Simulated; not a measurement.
Stretching the Mg1–H2 bond in H4MgSi (SMILES [MgH][SiH3]) (multiplicity 1 held, fragments rigid). Energies count from the point at 1.702 Å.
Geometry at that point (charge 0, multiplicity 1):
```json
[
 {"atom": "Mg", "x (Å)": "-1.2739", "y (Å)": "-0.6992", "z (Å)": "-0.1785"},
 {"atom": "H", "x (Å)": "-2.7546", "y (Å)": "-1.5120", "z (Å)": "-0.3860"},
 {"atom": "Si", "x (Å)": "0.9718", "y (Å)": "0.5334", "z (Å)": "0.1362"},
 {"atom": "H", "x (Å)": "1.6131", "y (Å)": "0.2497", "z (Å)": "1.4524"},
 {"atom": "H", "x (Å)": "0.8377", "y (Å)": "2.0169", "z (Å)": "0.0636"},
 {"atom": "H", "x (Å)": "1.9863", "y (Å)": "0.1688", "z (Å)": "-0.8943"}
]
```

Restricted levels (R-, RO-) in cc, def2 and unpolarised 6-31G sets keep to the state of the molecule at rest. Active spaces are followed from a long bond inwards. Curves can end on different states.

Correlated levels freeze the cores.

Run with an electronic-structure code. Values without a source in brackets are computed.

R-PBE/def2-TZVPPD gives 364.0 kJ/mol for the energy at R = 5.446 Å.

Q: Where do these levels fall relative to PBE: R-r2SCAN/def2-TZVPPD, R-wB97X-V/def2-TZVPPD, R-MP2/def2-TZVPPD, R-CCSD(T)/def2-TZVPPD, SC-NEVPT2 on CASSCF(2,2)/def2-TZVPPD, FIC-MRCISD+Q on CASSCF(2,2)/def2-TZVPPD.

A: R-r2SCAN/def2-TZVPPD 33.1; R-wB97X-V/def2-TZVPPD 142.4; R-MP2/def2-TZVPPD 63.9; R-CCSD(T)/def2-TZVPPD -115.1; SC-NEVPT2 on CASSCF(2,2)/def2-TZVPPD -83.7; FIC-MRCISD+Q on CASSCF(2,2)/def2-TZVPPD -67.4 kJ/mol. 3 of 6 lie above PBE; the widest gap is to R-wB97X-V/def2-TZVPPD. Restricted coupled cluster breaks down on a bond stretched this far, so the R-CCSD(T) value, which falls below both multireference levels, is a failure of the method and not the bond's true energy.

Doubts at one or more of the structures used: a restricted determinant that unrestricted orbitals would lower (R-PBE/def2-TZVPPD, R-r2SCAN/def2-TZVPPD, R-wB97X-V/def2-TZVPPD, R-MP2/def2-TZVPPD, R-CCSD(T)/def2-TZVPPD); other coupled-cluster roots lie near (R-CCSD(T)/def2-TZVPPD); T1 above 0.05 (R-CCSD(T)/def2-TZVPPD).
